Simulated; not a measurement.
Calculated with an electronic-structure code (gas phase, PBE0-D4/def2-TZVP geometries, no zero-point term in ΔE). CCSD(T)/CBS adds triple-zeta CCSD(T) − MP2 to the extrapolated MP2 energy (def2 sets, frozen cores). This one scheme is used for every species. DFT in def2-TZVPP. Triplets are unrestricted, without spin–orbit coupling. Each species was taken in one conformer, which may not be the lowest.

`CC[Si](O)(F)F` → `[CH2]` (triplet) + `C[Si](O)(F)F`  (formal loss of a carbene)

CCSD(T)/CBS gives +101.0 kcal/mol.

Task: Another level gave +95.3 kcal/mol. Which?
A. RPA@PBE/def2-TZVPP
B. CAM-B3LYP/def2-TZVPP
C. LDA (SPW92)/def2-TZVPP
D. r2SCAN-D4/def2-TZVPP

Result: D. r2SCAN-D4 95.3, RPA@PBE/def2-TZVPP 97.3, CAM-B3LYP 98.9, LDA (SPW92) 118.2 kcal/mol.

Largest T1 diagnostic among the species: 0.011.

At CCSD(T), def2-SVP lies −3.0 kcal/mol from the extrapolated value and def2-TZVPP −2.6 kcal/mol. From r2SCAN to r2SCAN0 (25 % exact exchange), in def2-TZVPP and without D4, ΔE moves by −0.9 kcal/mol. Leaving LDA and LC-ωPBE aside and taking each functional with its dispersion term where it has one, the values, not all of them listed here, spread over 9.2 kcal/mol, from r2SCAN0-D4 to ωB97X-V. LDA lies +17.3 kcal/mol from PBE without D4.

CCSD(T)/CBS has its own doubt, a few kJ/mol and more with outer-core shells, so smaller differences from it don't rank the levels.

Wall times of runs on species here (3 to 12 atoms): LC-wPBE/def2-TZVPP single point (2 runs), 0.55 to 2.9 s each; r2SCAN-D4/def2-TZVPP single point (3 runs), 0.91 to 5.5 s each; wB97X-V/def2-TZVPP single point (3 runs), 0.96 to 9 s each; CCSD(T)/def2-TZVPP single point (3 runs), 1 s to 6 min each. They ran on 2 to 4 threads of various AMD EPYC and Arm Neoverse processors. The hosts were shared with other jobs. The program was a development build.
